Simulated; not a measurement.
Ideal-gas functions of `O=[CH][GeH2][Cl]` at 400 K and 1 bar, from a frequency run at PBE0-D4/def2-TZVP.

Molar mass 139.1 g/mol, point group Cs (symmetry number 1), electronic degeneracy 1, moments of inertia 55.624, 261.46, 310.559 u Å². Harmonic wavenumbers (cm⁻¹, unscaled): 45, 96, 302, 406, 426, 611, 611, 745, 852, 887, 1359, 1803, 2167, 2181, 2869.

Use S(trans) = R[1.5 ln M + 2.5 ln T − 1.1517]; rotational temperatures θ = 24.2544 K / I; S(rot) = R[ln(√π/σ · √(T³/θAθBθC)) + 1.5]; for each mode x = 1.438777 ν̃/T, S = R[x/(eˣ − 1) − ln(1 − e⁻ˣ)] and H = RT x/(eˣ − 1); 1 cm⁻¹ = 0.0119627 kJ/mol; R = 8.31446 J/(mol·K).

Question: By hand: the entropy, in J/(mol·K).

Answer: Translation 176.5. Rotation: θ = 0.436, 0.0928, 0.0781 K, giving 115.9. Vibration, mode by mode: 23.46, 17.20, 8.02, 5.87, 5.53, 3.26, 3.26, 2.23, 1.64, 1.49, 0.37, 0.10, 0.03, 0.03, 0.00, in all 72.5. Electronic 0.0. Sum 364.9 J/(mol·K).

Question: By hand: H − E and G − E in kJ/mol, counted from the electronic energy.

Answer: Zero-point energy ½ × 15360 × 0.0119627 = 91.9; thermal vibration 14.2; translation, rotation and pV give 4 RT = 13.3. H − E = 119.4 kJ/mol, and G − E = 119.4 − 400 × 364.9/1000 = -26.6 kJ/mol.

Vibration gives 20 % of the entropy, 40.7 J/(mol·K) of it from the modes under 150 cm⁻¹: soft modes count most, and the harmonic formula is weakest for them. The sum counts one conformer and one mirror image; others add a mixing term.

Wall times of runs on this molecule (7 atoms): PBE0-D4/def2-TZVP relaxation, 33 s; PBE0-D4/def2-TZVP vibrational analysis, 2.1 min. They ran on 2 threads of Arm Neoverse V2. The hosts were shared, so the times are rough. The program was a development build.
